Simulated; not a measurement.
CH5ClFNOSi, SMILES `CN[Si](O)(F)Cl`. The species carries charge 0 and has multiplicity 1. The geometry is a stationary point of PBE0-D4/def2-TZVP. It is one conformer, not always the lowest.

```xyz
11

C     0.565   -1.401   -0.330
N     0.756    0.032   -0.202
Si   -0.501    1.132    0.036
O    -1.364    0.807    1.372
F     0.189    2.560    0.100
Cl   -1.892    1.203   -1.449
H    -0.321   -1.704    0.231
H     0.424   -1.721   -1.368
H     1.417   -1.944    0.087
H     1.588    0.378   -0.654
H    -0.862    0.657    2.176
```

(1) What is the dipole moment at ωB97M-V/def2-TZVPP? (Estimate.)

(2) And with PBE, r2SCAN, B3LYP? (An estimate is asked.)

(3) Give the Mulliken charges with ωB97M-V, r2SCAN, B3LYP in def2-TZVPP. (Best estimate.)

Results:

(1) The program gave: 3.21 D, with components (2.19, -2.16, 0.91) D in this frame, pointing from negative to positive charge.

(2) The program gave: PBE 3.15 D, r2SCAN 3.22 D, B3LYP 3.22 D.

(3) The program gave:
```tsv
atom	ωB97M-V	r2SCAN	B3LYP
C1	-0.25	-0.06	-0.19
N2	-0.29	-0.34	-0.30
Si3	0.74	0.80	0.78
O4	-0.35	-0.39	-0.37
F5	-0.29	-0.30	-0.30
Cl6	-0.21	-0.25	-0.25
H7	0.11	0.05	0.09
H8	0.13	0.07	0.11
H9	0.12	0.06	0.10
H10	0.11	0.14	0.13
H11	0.19	0.21	0.19
```

B3LYP here is the variant with VWN-RPA as its local correlation; programs differ in this.

Wall-clock times of runs on this molecule (11 atoms): PBE0-D4/def2-TZVPP single point, 3.5 s; wB97M-V/def2-TZVPP single point, 13 s; PBE0-D4/def2-TZVP relaxation, 47 s. They ran on 4 threads of Arm Neoverse V2. The hosts were shared, so the times are rough. The program was a development build.
